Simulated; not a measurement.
The numbers below are computed, except where a source is named.
Polarisability of the polonium ion Po+, [Hg] 6p3, at imaginary frequency. Level of theory: scalar-relativistic Kohn-Sham, exchange-only LDA, spin-polarised, spherical densities, finite nucleus; open shells are filled with parallel spins first (spin-orbit coupling, left out, can overturn this in heavy ions); Fermi nuclear charge, rms radius 5.5628 fm (a radial shooting solver on a logarithmic mesh with Libxc functionals). Response by self-consistent Sternheimer equations with the Hartree and adiabatic exchange-only LDA kernel, the relativistic mass of each level held fixed and spin-orbit coupling left out.

w (hartree)  alpha1(iw) (bohr^3)
0.00266                    27.26
0.0143                     27.23
0.0360                     27.05
0.0697                     26.48
0.118                      25.17
0.186                      22.73
0.280                      19.08
0.413                      14.70
0.605                      10.40
0.892                      6.841
1.35                       4.241
2.12                       2.436
3.59                       1.202
6.94                      0.4476
17.5                      0.1055

Static values: alpha1 = 27.26 bohr^3 (4.040 angstrom^3; uncoupled 42.88).

The calculation behind this took 1.6 s (wall time) on one thread (processor not recorded).
